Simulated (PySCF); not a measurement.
A PySCF script (with the pyscf-properties extension) for the NMR shieldings of AsP3SeSeSe nortricyclane, on a PBE0-D3(BJ)/def2-SVP geometry:

```python
import basis_set_exchange as bse
import numpy as np
from pyscf import gto, dft
from pyscf.prop import nmr

atoms = """
As    0.433797   -1.587509    1.029800
Se    0.549785    0.567144    2.016329
P    -0.045942    1.853480    0.287127
P    -1.481894    0.650032   -0.957228
Se   -1.717503   -1.328891    0.055816
P     0.674423    0.816767   -1.575860
Se    1.679194   -1.073034   -0.924534
"""
names = dict.fromkeys(["As", "Se", "P"], "pcSseg-1")
basis = {el: gto.basis.parse(bse.get_basis(n, elements=[el], fmt="nwchem")) for el, n in names.items()}
mol = gto.M(atom=atoms, basis=basis, charge=0, verbose=0)
mf = dft.RKS(mol, xc="PBE0")
mf.grids.level = 2
mf.grids.alignment = dft.numint.BLKSIZE   # the property module wants whole blocks of grid points
mf.conv_tol = 1e-9
mf.kernel()

calc = nmr.RKS(mf)   # GIAO
C = mf.mo_coeff
Co = C[:, mf.mo_occ > 0]
resp = mf.gen_response(singlet=True, hermi=2)
def vind(x):   # induced exchange potential for any number of trial vectors
    d = np.einsum("pi,xij,qj->xpq", C, 2 * x.reshape(-1, C.shape[1], Co.shape[1]), Co, optimize=True)
    return np.einsum("xpq,pi,qj->xij", resp(d - d.transpose(0, 2, 1)), C, Co, optimize=True).ravel()
mo1, _ = nmr.rhf.solve_mo1(calc, with_cphf=vind)
sigma = calc.kernel(mo1)
for i, s in enumerate(sigma):   # ppm
    w = np.linalg.eigvalsh((s + s.T) / 2)
    print("%2d %-2s iso %8.1f  s11 %8.1f  s22 %8.1f  s33 %8.1f" % (i, mol.atom_pure_symbol(i), w.mean(), *w))
```

Q: What are the results?

A: 
```
 0 As iso    904.0  s11    361.9  s22   1172.2  s33   1178.0
 1 Se iso   1091.6  s11     -1.6  s22   1209.1  s33   2067.4
 2 P  iso    378.8  s11     18.4  s22    294.9  s33    823.1
 3 P  iso    381.1  s11     22.4  s22    299.3  s33    821.6
 4 Se iso   1086.8  s11     -4.8  s22   1196.0  s33   2069.4
 5 P  iso    378.7  s11     18.0  s22    294.6  s33    823.4
 6 Se iso   1087.7  s11     -5.7  s22   1204.0  s33   2064.7
```

These numbers come from an equivalent density-fitted implementation of the same equations, which agrees with the script to about 0.01 ppm for H and up to a few tenths of a ppm for heavy atoms, so last digits may differ.

Q: Turn these shieldings into chemical shifts. Referencing at the same level of theory: AsH3 for $^{75}$As (1910.42 ppm); $^{77}$Se (1769.71 ppm) against Me2Se; H3PO4 for $^{31}$P (310.13 ppm).

A: Averaging equivalent atoms: As 0: 1006; Se 1/4/6: 681; P 2/3/5: -69.4 ppm. Experimental scales use liquid or dissolved standards, which lie at an offset from isolated H3PO4.

Relativistic effects, spin–orbit coupling among them, are left out; they matter for As, Se and for the light atoms bonded to it.

Size and cost of the density-fitted run: 236 basis functions, 85 s wall time on 1 thread of an Intel Xeon Platinum 8488C, shared host; peak memory 1.4 GiB.
